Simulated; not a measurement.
The mendelevium ion Md46+, configuration [Kr] 4d10 4f9 (the NIST ground configuration).

Method: scalar-relativistic Kohn-Sham, exchange-only LDA, spin-polarised, spherical densities, point nucleus; open shells are filled with parallel spins first (spin-orbit coupling, left out, can overturn this in heavy ions); computed with a radial shooting solver on a logarithmic mesh with Libxc functionals.

Energy parts (eV):
part                   energy
total              -934468.70
kinetic            1162838.68
electron-nucleus  -2311479.61
Hartree             226604.14
exchange            -12431.90

Orbitals (lengths in bohr, moments of r in powers of bohr; <r^-3> diverges for s and p1/2):
| orbital | occ. | eigenvalue (eV) | <r^-3> | <1/r> |
|---|---|---|---|---|
| 1s up | 1 | -148535.0 | - | 148.0 |
| 1s down | 1 | -148535.0 | - | 148.0 |
| 2s up | 1 | -30374.65 | - | 34.89 |
| 2s down | 1 | -30374.13 | - | 34.89 |
| 2p up | 3 | -24624.21 | 71580 | 27.27 |
| 2p down | 3 | -24623.69 | 71580 | 27.27 |
| 3s up | 1 | -9285.882 | - | 12.74 |
| 3s down | 1 | -9277.326 | - | 12.75 |
| 3p up | 3 | -7720.961 | 18180 | 10.64 |
| 3p down | 3 | -7711.615 | 18210 | 10.65 |
| 3d up | 5 | -6578.284 | 1835 | 9.753 |
| 3d down | 5 | -6570.769 | 1838 | 9.761 |
| 4s up | 1 | -3758.492 | - | 5.758 |
| 4s down | 1 | -3746.241 | - | 5.751 |
| 4p up | 3 | -3227.346 | 5481 | 4.960 |
| 4p down | 3 | -3216.131 | 5460 | 4.952 |
| 4d up | 5 | -2782.826 | 530.8 | 4.532 |
| 4d down | 5 | -2771.760 | 528.3 | 4.523 |
| 4f up | 7 | -2361.966 | 128.7 | 4.237 |
| 4f down | 2 | -2349.025 | 128.4 | 4.230 |

The highest occupied level is 4f down at -2349.0 eV. Summed over all electrons, <r^2> = 2.839 bohr^2, which gives a Langevin (diamagnetic) susceptibility term of -2.25 x 10^-6 cm^3/mol. Spin moment in Bohr magnetons: 5.

Time and hardware: the run behind this took 0.22 s of wall time on one thread (processor not recorded).
